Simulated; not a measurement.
Series: bis(dithiolene) complexes. All species are isolated molecules in the gas phase. Each species was relaxed from one start; no search for lower structures was made at this level. Multiplicities of some members were assumed. In the def2 sets, heavy atoms carry core potentials.

The LUMO from two functionals at the same geometries (r2SCAN-D4/def2-SVP), both: PBE-D3(BJ)/def2-SVPD and r2SCAN-D4/def2-SVPD.

| species | PBE-D3(BJ)/def2-SVPD (eV) | r2SCAN-D4/def2-SVPD (eV) |
|---|---|---|
| [Au(mnt)2]- | -1.66 | -1.73 |
| [Pt(mnt)2] | -6.23 | -6.40 |
| [Ni(edt)2] | -4.58 | -4.69 |

Over these rows, drawn at random from the members with no instability flagged (it was tested for open shells, ions and some series alone), PBE minus r2SCAN-D4: mean +0.12 eV, from +0.07 eV to +0.17 eV.
